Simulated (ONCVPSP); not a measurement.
## revPBE ONCV dataset for einsteinium, scalar-relativistic all-electron reference.

Input for ONCVPSP 4.0.1:

```
# ATOM AND REFERENCE CONFIGURATION
# atsym  z   nc   nv     iexc    psfile
  Es 99.00   13    4  -102130      upf
#
#   n    l    f
    1    0    2.00
    2    0    2.00
    2    1    6.00
    3    0    2.00
    3    1    6.00
    3    2   10.00
    4    0    2.00
    4    1    6.00
    4    2   10.00
    4    3   14.00
    5    0    2.00
    5    1    6.00
    5    2   10.00
    5    3   11.00
    6    0    2.00
    6    1    6.00
    7    0    2.00
#
# PSEUDOPOTENTIAL AND OPTIMIZATION
# lmax
    3
#
#   l,   rc,      ep,       ncon, nbas, qcut
    0    2.25    0.00    4    7    6.60
    1    1.70    0.00    5    8    4.10
    2    1.75    0.22    4    7    4.80
    3    1.50    0.00    4    9   10.80
#
# LOCAL POTENTIAL
# lloc, lpopt,  rc(5),   dvloc0
    4    5    1.20   -1.00
#
# VANDERBILT-KLEINMAN-BYLANDER PROJECTORs
# l, nproj, debl
    0    2    3.50
    1    2    2.30
    2    1    2.80
    3    2    3.40
#
# MODEL CORE CHARGE
# icmod, fcfact, rcfact
    3    4.25    1.45
#
# LOG DERIVATIVE ANALYSIS
# epsh1, epsh2, depsh
   -4.00    5.00    0.02
#
# OUTPUT GRID
# rlmax, drl
    6.00    0.01
#
# TEST CONFIGURATIONS
# ncnf
    4
# nvcnf
#   n    l    f
    4
    5    3   11.00
    6    0    2.00
    6    1    6.00
    7    0    1.00
#
    4
    5    3   11.00
    6    0    2.00
    6    1    6.00
    7    0    0.00
#
    4
    5    3   10.00
    6    0    2.00
    6    1    6.00
    7    0    0.00
#
    4
    5    3   11.00
    6    0    2.00
    6    1    5.00
    7    0    2.00
#
```

Command:

```bash
oncvpsp.x < Es.dat > Es.out
```

Output (shortened: citation, most of the input echo, consistency checks and plot data are left out):

```
ONCVPSP  (Optimized Norm-Conservinng Vanderbilt PSeudopotential)
scalar-relativistic version 4.0.1

#   n    l    f        energy (Ha)
    1    0    2.00    -5.1220816E+03
    2    0    2.00    -9.8562084E+02
    2    1    6.00    -7.9379928E+02
    3    0    2.00    -2.5451336E+02
    3    1    6.00    -2.0222947E+02
    3    2   10.00    -1.6235874E+02
    4    0    2.00    -6.7509144E+01
    4    1    6.00    -5.0509318E+01
    4    2   10.00    -3.5321101E+01
    4    3   14.00    -1.9862805E+01
    5    0    2.00    -1.5419661E+01
    5    1    6.00    -9.9984082E+00
    5    2   10.00    -4.8305402E+00
    5    3   11.00    -1.6551669E-01
    6    0    2.00    -2.1365209E+00
    6    1    6.00    -9.0045206E-01
    7    0    2.00    -1.4459531E-01

Reference configufation results
  iterations    34
  all-electron total energy (Ha)   -3.38316779D+04

Begin loop to  construct optimized pseudo wave functions
and semi-local pseudopoentials for all angular momenta

Calculating optimized projector #   1

 for l=   0

    Fraction of norm inside rc  0.978461
    Optimizing pswf for qcut=   6.60 a_B^-1,  ecut=  21.79 Ha
    Residual kinetic energy error=  1.00D-07 Ha

    Energy error per electron        Cutoff
         Ha          eV             Ha
         0.01000     0.27211        9.29
         0.00100     0.02721       12.82
         0.00010     0.00272       15.51
         0.00001     0.00027       17.72

Calculating optimized projector #   2

 for l=   0

    Fraction of norm inside rc  0.083522
    Optimizing pswf for qcut=   6.60 a_B^-1,  ecut=  21.79 Ha
    Residual kinetic energy error=  8.06D-08 Ha

    Energy error per electron        Cutoff
         Ha          eV             Ha
         0.01000     0.27211        6.80
         0.00100     0.02721       11.77
         0.00010     0.00272       15.20
         0.00001     0.00027       17.77

   Wellstate for l =  1  n =  8
     eigenvalue =   1.3995
     asymptotic potential =   1.8995
     half-point radius =  4.3433

Calculating optimized projector #   1

 for l=   1

    Fraction of norm inside rc  0.600859
    Optimizing pswf for qcut=   4.10 a_B^-1,  ecut=   8.41 Ha
    Residual kinetic energy error=  3.57D-02 Ha

    Energy error per electron        Cutoff
         Ha          eV             Ha
         0.01000     0.27211       23.18
         0.00100     0.02721       57.28
         0.00010     0.00272       67.92
         0.00001     0.00027       75.07

Calculating optimized projector #   2

 for l=   1

    Fraction of norm inside rc  0.071738
    Optimizing pswf for qcut=   4.10 a_B^-1,  ecut=   8.41 Ha
    Residual kinetic energy error=  1.69D-02 Ha

    Energy error per electron        Cutoff
         Ha          eV             Ha
         0.01000     0.27211       10.62
         0.00100     0.02721       28.75
         0.00010     0.00272       71.07
         0.00001     0.00027       90.85

WARNING wellstate: moderately localized bound state found for n= 6 l=  2
WARNING scattering state with energy  0.05000000
WARNING will be used for the first projector

   Wellstate for l =  2  n =  6
     eigenvalue =   0.0500
     asymptotic potential =   0.5500
     half-point radius =  4.8417

Calculating optimized projector #   1

 for l=   2

    Fraction of norm inside rc  0.179972
    Optimizing pswf for qcut=   4.79 a_B^-1,  ecut=  11.48 Ha
    Residual kinetic energy error=  1.25D-04 Ha

    Energy error per electron        Cutoff
         Ha          eV             Ha
         0.01000     0.27211        4.51
         0.00100     0.02721        6.13
         0.00010     0.00272       11.99
         0.00001     0.00027       34.47

   Wellstate for l =  3  n =  7
     eigenvalue =   3.2345
     asymptotic potential =   3.7345
     half-point radius =  3.0991

Calculating optimized projector #   1

 for l=   3

    Fraction of norm inside rc  0.792569
    Optimizing pswf for qcut=  10.81 a_B^-1,  ecut=  58.38 Ha
    Residual kinetic energy error=  2.02D-05 Ha

    Energy error per electron        Cutoff
         Ha          eV             Ha
         0.01000     0.27211       42.82
         0.00100     0.02721       49.52
         0.00010     0.00272       54.57
         0.00001     0.00027       81.84

Calculating optimized projector #   2

 for l=   3

    Fraction of norm inside rc  0.097377
    Optimizing pswf for qcut=  10.81 a_B^-1,  ecut=  58.38 Ha
    Residual kinetic energy error=  6.51D-05 Ha

    Energy error per electron        Cutoff
         Ha          eV             Ha
         0.01000     0.27211       42.94
         0.00100     0.02721       50.86
         0.00010     0.00272       57.60
         0.00001     0.00027      121.68

Construct Vanderbilt / Kleinmman-Bylander projectors

B matrix Hermiticity error, ll=   0
   1   2    2.1917E-04

  Orthonormal projector coefficients  1.4192E+01  1.4949E+00

B matrix Hermiticity error, ll=   1
   1   2   -2.8538E-04

  Orthonormal projector coefficients  1.3974E+01  3.5115E+00

B matrix Hermiticity error, ll=   3
   1   2   -7.0229E-04

  Orthonormal projector coefficients -4.3453E+00 -1.7642E+00

Model core correction analysis
  based on d2Exc/dn_idn_j

d2excae - all-electron derivatives

   -1.518470D-02   -1.455392D-02   -1.067165D-02   -1.777634D-03
   -1.455377D-02   -2.183377D-02   -1.688088D-02   -1.013623D-03
   -1.067146D-02   -1.688081D-02   -1.980285D-02   -3.068626D-03
   -1.777184D-03   -1.013318D-03   -3.067345D-03   -2.774156D-02

d2excps - pseudofunction derivatives with no core correction

   -2.596453D-02   -2.206656D-02   -1.342271D-02   -2.269660D-03
   -2.206640D-02   -2.404236D-02   -1.677337D-02   -1.277658D-03
   -1.342257D-02   -1.677317D-02   -2.037225D-02   -3.090255D-03
   -2.269226D-03   -1.277019D-03   -3.088968D-03   -2.776950D-02

rms 2nd derivative error    3.953413E-03

rmatch, rhocmatch    0.9155   19.9033

Teter function model core charge with specified parameters

d2excps - pseudofunction derivatives with core correction

   -1.694459D-02   -1.527592D-02   -1.119257D-02   -1.832318D-03
   -1.527589D-02   -1.655971D-02   -1.444685D-02   -8.344489D-04
   -1.119240D-02   -1.444670D-02   -1.911616D-02   -3.000346D-03
   -1.831866D-03   -8.341375D-04   -2.999062D-03   -2.773200D-02

rms 2nd derivative error    1.675169E-03

Pseudoatom total energy -143.524299

Diagnostic tests using Vanderbilt-Kleinman-Bylander pseudopotentials
  1 or more projectors used as specified by nproj input data

   l    rcore       rmatch      e in        delta e   norm test  slope test

   0   2.2591386   2.3277309  -2.1365209   0.0000026   1.0002239   1.0002103
   0   2.2591386   2.3277309  -0.1445953   0.0000011   1.0000226   1.0000172

   1   1.7054452   1.7572263  -0.9004521  -0.0000089   1.0001045   1.0001221
   1   1.7054452   1.7572263   1.3995479  -0.0000038   1.0005546   1.0005546

   2   1.7572263   1.8105795   0.0500000   0.0000132   1.0000033   1.0000033

   3   1.5041120   1.5497801  -0.1655167  -0.0000029   1.0002362   1.0002302
   3   1.5041120   1.5497801   3.2344833   0.0001342   1.0004329   1.0004329

 Testing for bound ghosts
   n   l    E NL Schr. Eq   E Basis Diag.   E Cutoff

       0                       -5.024671     37.50  WARNING - GHOST(-)
   1   0       -2.136518       -2.136499     37.50
   2   0       -0.144594       -0.124063     37.50

   2   1       -0.900461       -0.900056    103.90

   3   2       -0.021159        0.039515     58.91

   4   3       -0.165520       -0.163757    218.34

 Testing for highly-localized positive-energy ghosts
       l    <radius>/rc     E Basis Diag.   E Cutoff

       1        0.441044        3.272693    103.90  WARNING - GHOST(+)

       2        0.713847        1.297548     58.91  WARNING - GHOST(+)

Test configuration 0

   n   l     f        eae           eps        diff
   1   0  2.0000-5122.08155033
   2   0  2.0000 -985.62083927
   2   1  6.0000 -793.79928340
   3   0  2.0000 -254.51335557
   3   1  6.0000 -202.22947438
   3   2 10.0000 -162.35874127
   4   0  2.0000  -67.50914399
   4   1  6.0000  -50.50931772
   4   2 10.0000  -35.32110082
   4   3 14.0000  -19.86280492
   5   0  2.0000  -15.41966124
   5   1  6.0000   -9.99840822
   5   2 10.0000   -4.83054024
   5   3 11.0000   -0.16551669   -0.16551960   -2.92D-06
   6   0  2.0000   -2.13652091   -2.13651830    2.61D-06
   6   1  6.0000   -0.90045206   -0.90046094   -8.89D-06
   7   0  2.0000   -0.14459531   -0.14459423    1.07D-06

    Total energies and differences
      AE_ref= -3.38316779D+04  AE_tst= -3.38316779D+04  dif=  0.00D+00
      PS_ref= -1.43524299D+02  PS_tst= -1.43524299D+02  dif= -2.56D-13
      PSP excitation error=  2.56D-13

Test configuration 1

   n   l     f        eae           eps        diff
   1   0  2.0000-5122.32791375
   2   0  2.0000 -985.86629426
   2   1  6.0000 -794.04474972
   3   0  2.0000 -254.75802283
   3   1  6.0000 -202.47413578
   3   2 10.0000 -162.60342242
   4   0  2.0000  -67.75392369
   4   1  6.0000  -50.75411417
   4   2 10.0000  -35.56588802
   4   3 14.0000  -20.10750996
   5   0  2.0000  -15.66453540
   5   1  6.0000  -10.24348141
   5   2 10.0000   -5.07596848
   5   3 11.0000   -0.41157977   -0.41175271   -1.73D-04
   6   0  2.0000   -2.38432626   -2.38408635    2.40D-04
   6   1  6.0000   -1.14781298   -1.14768428    1.29D-04
   7   0  1.0000   -0.34227582   -0.34226091    1.49D-05

    Total energies and differences
      AE_ref= -3.38316779D+04  AE_tst= -3.38314370D+04  dif=  2.41D-01
      PS_ref= -1.43524299D+02  PS_tst= -1.43283223D+02  dif=  2.41D-01
      PSP excitation error= -1.78D-04

Test configuration 2

   n   l     f        eae           eps        diff
   1   0  2.0000-5122.61438786
   2   0  2.0000 -986.15131552
   2   1  6.0000 -794.32978176
   3   0  2.0000 -255.04182686
   3   1  6.0000 -202.75792909
   3   2 10.0000 -162.88724608
   4   0  2.0000  -68.03788763
   4   1  6.0000  -51.03809794
   4   2 10.0000  -35.84985443
   4   3 14.0000  -20.39135171
   5   0  2.0000  -15.94858422
   5   1  6.0000  -10.52779656
   5   2 10.0000   -5.36074147
   5   3 11.0000   -0.69653022   -0.69702468   -4.94D-04
   6   0  2.0000   -2.67171974   -2.67122820    4.92D-04
   6   1  6.0000   -1.43266757   -1.43228722    3.80D-04

    Total energies and differences
      AE_ref= -3.38316779D+04  AE_tst= -3.38309836D+04  dif=  6.94D-01
      PS_ref= -1.43524299D+02  PS_tst= -1.42829516D+02  dif=  6.95D-01
      PSP excitation error= -4.76D-04

Test configuration 3

   n   l     f        eae           eps        diff
   1   0  2.0000-5123.19632559
   2   0  2.0000 -986.74220529
   2   1  6.0000 -794.92030161
   3   0  2.0000 -255.64194850
   3   1  6.0000 -203.35806918
   3   2 10.0000 -163.48714639
   4   0  2.0000  -68.63646897
   4   1  6.0000  -51.63629962
   4   2 10.0000  -36.44806181
   4   3 14.0000  -20.99057222
   5   0  2.0000  -16.54419954
   5   1  6.0000  -11.11966280
   5   2 10.0000   -5.94513736
   5   3 10.0000   -1.24231506   -1.24305337   -7.38D-04
   6   0  2.0000   -3.20077192   -3.20785261   -7.08D-03
   6   1  6.0000   -1.91795009   -1.91759808    3.52D-04

    Total energies and differences
      AE_ref= -3.38316779D+04  AE_tst= -3.38300177D+04  dif=  1.66D+00
      PS_ref= -1.43524299D+02  PS_tst= -1.41864798D+02  dif=  1.66D+00
      PSP excitation error=  6.28D-04

Test configuration 4

   n   l     f        eae           eps        diff
   1   0  2.0000-5122.49751623
   2   0  2.0000 -986.02826479
   2   1  6.0000 -794.20711437
   3   0  2.0000 -254.91297153
   3   1  6.0000 -202.62907800
   3   2 10.0000 -162.75846572
   4   0  2.0000  -67.90932740
   4   1  6.0000  -50.90969772
   4   2 10.0000  -35.72141096
   4   3 14.0000  -20.26236312
   5   0  2.0000  -15.82035886
   5   1  6.0000  -10.40090327
   5   2 10.0000   -5.23559599
   5   3 11.0000   -0.56434522   -0.56426948    7.57D-05
   6   0  2.0000   -2.53874099   -2.53698765    1.75D-03
   6   1  5.0000   -1.28158101   -1.28261900   -1.04D-03
   7   0  2.0000   -0.39709042   -0.39689973    1.91D-04

    Total energies and differences
      AE_ref= -3.38316779D+04  AE_tst= -3.38305937D+04  dif=  1.08D+00
      PS_ref= -1.43524299D+02  PS_tst= -1.42437471D+02  dif=  1.09D+00
      PSP excitation error= -2.64D-03
```

Note: ghosts flagged at negative energy: s at -136.7 eV; GHOST(+) flagged for d at 35.3 eV, p at 89.1 eV. A true bound ghost makes a file unfit for plane-wave use.

The run took about 9.2 s on one core of a shared server CPU.
